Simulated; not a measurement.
Results of a calculation; reference values are marked as such.
Problem. Ts I, configuration [Rn] 5f14 6d10 7s2 7p5 (a chosen configuration; the ground configuration is not known). Code: a radial shooting solver on a logarithmic mesh with Libxc functionals. Model: Dirac Kohn-Sham, PBE, spin-unpolarised, spherical densities, finite nucleus; open shells fill j = l - 1/2 first; Fermi nuclear charge, rms radius 6.13 fm (estimated from 0.836 A^(1/3) + 0.57 fm). Some entries of the table are withheld. Estimate them.

| orbital | occ. | eigenvalue (eV) | <1/r> (bohr^-1) |
|---|---|---|---|
| 1s1/2 | 2 | -216200.0 | 209.5 |
| 2s1/2 | 2 | (1) | 57.21 |
| 2p1/2 | 2 | -44031.83 | 58.86 |
| 2p3/2 | 4 | -30005.45 | 30.32 |
| 3s1/2 | 2 | -12176.64 | 19.72 |
| 3p1/2 | 2 | -11683.10 | 20.00 |
| 3p3/2 | 4 | -8264.831 | 12.43 |
| 3d3/2 | 4 | -7443.852 | 12.33 |
| 3d5/2 | 6 | -6896.107 | 11.33 |
| 4s1/2 | 2 | -3565.548 | 8.308 |
| 4p1/2 | 2 | -3312.175 | 8.304 |
| 4p3/2 | 4 | -2323.648 | 5.746 |
| 4d3/2 | 4 | -1920.007 | 5.579 |
| 4d5/2 | 6 | -1768.962 | 5.218 |
| 4f5/2 | 6 | (2) | 5.011 |
| 4f7/2 | 8 | (3) | 4.877 |
| 5s1/2 | 2 | -974.0002 | (4) |
| 5p1/2 | 2 | -856.2495 | 3.762 |
| 5p3/2 | 4 | -563.9859 | 2.774 |
| 5d3/2 | 4 | -390.0266 | 2.577 |
| 5d5/2 | 6 | -350.1249 | 2.428 |
| 6s1/2 | 2 | -202.3460 | 1.750 |
| 6p1/2 | 2 | -156.6741 | 1.650 |
| 5f5/2 | 6 | (5) | 2.092 |
| 5f7/2 | 8 | (6) | 2.037 |
| 6p3/2 | 4 | -88.3631 | 1.229 |
| 6d3/2 | 4 | (7) | 0.9981 |
| 6d5/2 | 6 | (8) | 0.9287 |
| 7s1/2 | 2 | -23.4993 | 0.6967 |
| 7p1/2 | 2 | -12.1340 | 0.5879 |
| 7p3/2 | 3 | -4.5514 | 0.3962 |

Solution. 
(1) 2s1/2 eigenvalue (eV): -44939.77
(2) 4f5/2 eigenvalue (eV): -1241.278
(3) 4f7/2 eigenvalue (eV): -1196.194
(4) 5s1/2 <1/r> (bohr^-1): 3.841
(5) 5f5/2 eigenvalue (eV): -141.8564
(6) 5f7/2 eigenvalue (eV): -132.7117
(7) 6d3/2 eigenvalue (eV): -33.5003
(8) 6d5/2 eigenvalue (eV): -27.2744

Timing: the calculation behind this took 0.3 s (wall time) on one thread (processor not recorded).
